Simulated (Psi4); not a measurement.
The aim was a calculation of C6H7, charge +1, singlet, at a GFN2-xTB geometry (a state made from the parent by changing its charge) with MP2/STO-3G in Psi4.

Here is a job for Psi4.
```
memory 2 GB

molecule mol {
1 1
C    -0.015159   -1.219191   -0.246201
C     1.221763   -0.942162   -0.244749
C     1.293384    0.577183   -0.194799
C     0.246475    1.289809    0.182180
C    -1.079195    0.701053    0.521246
C    -1.318643   -0.717404   -0.143735
H     2.131427   -1.507382   -0.288770
H     2.260121    0.969168   -0.465594
H     0.343441    2.359084    0.320181
H    -1.893583    1.332840    0.161842
H    -1.164267    0.650559    1.611819
H    -1.812102   -0.651925   -1.118068
H    -1.956787   -1.288070    0.534940
}

set {
  basis stto-3g
  reference rhf
}

energy('mp2')
print_variables()
```

It wrote (shortened):

```

Traceback (most recent call last):
  File "psi4", line 375, in <module>
  File "<string>", line 34, in <module>
  File "site-packages/psi4/driver/driver.py", line 533, in energy
  File "site-packages/psi4/driver/procrouting/proc.py", line 167, in select_mp2
  File "site-packages/psi4/driver/procrouting/proc.py", line 4366, in run_dfmp2
  File "site-packages/psi4/driver/procrouting/proc.py", line 1934, in scf_helper
  File "site-packages/psi4/driver/p4util/python_helpers.py", line 229, in _core_wavefunction_build
  File "site-packages/psi4/driver/p4util/python_helpers.py", line 169, in _pybuild_basis
  File "site-packages/psi4/driver/qcdb/libmintsbasisset.py", line 722, in pyconstruct
  File "site-packages/psi4/driver/qcdb/libmintsbasisset.py", line 976, in construct

psi4.driver.qcdb.exceptions.BasisSetNotFound: BasisSet::construct: Unable to find a basis set for atom 1 for key BASIS among:
  Shell Entries: ['C']
  Basis Sets: [('STTO-3G', 'STTO-3G', None)]
  File Path: tmp024o_wjo, tmp024o_wjo, basis
  Input Blocks:

Printing out the relevant lines from the Psithon --> Python processed input file:
    H    -1.956787   -1.288070    0.534940
    ""","mol")
    core.IO.set_default_namespace("mol")
    core.set_global_option("BASIS", "stto-3g")
    core.set_global_option("REFERENCE", "rhf")
--> energy('mp2')
    print_variables()

!----------------------------------------------------------------------------------!
!                                                                                  !
!  BasisSet::construct: Unable to find a basis set for atom 1 for key BASIS among: !
!   Shell Entries: ['C']                                                           !
!   Basis Sets: [('STTO-3G', 'STTO-3G', None)]                                     !
!   File Path: tmp024o_wjo,       !
!     tmp024o_wjo,                !
!     basis                                          !
!   Input Blocks:                                                                  !
!                                                                                  !
!----------------------------------------------------------------------------------!

QcdbException BasisSetNotFound: BasisSet::construct: Unable to find a basis set for atom 1 for key BASIS among:
  Shell Entries: ['C']
  Basis Sets: [('STTO-3G', 'STTO-3G', None)]
  File Path: tmp024o_wjo, tmp024o_wjo, basis
  Input Blocks:
```

### Question
Why isn't this the intended calculation, and what should change?

### Answer
The basis name is misspelt as stto-3g. The program stops before any SCF cycle: `psi4.driver.qcdb.exceptions.BasisSetNotFound: BasisSet::construct: Unable to find a basis set for atom 1 for key BASIS among:`. Mend: type STO-3G.
```diff
 set {
-  basis stto-3g
+  basis sto-3g
   reference rhf
```
The mended run converges to -228.49859 Eh.
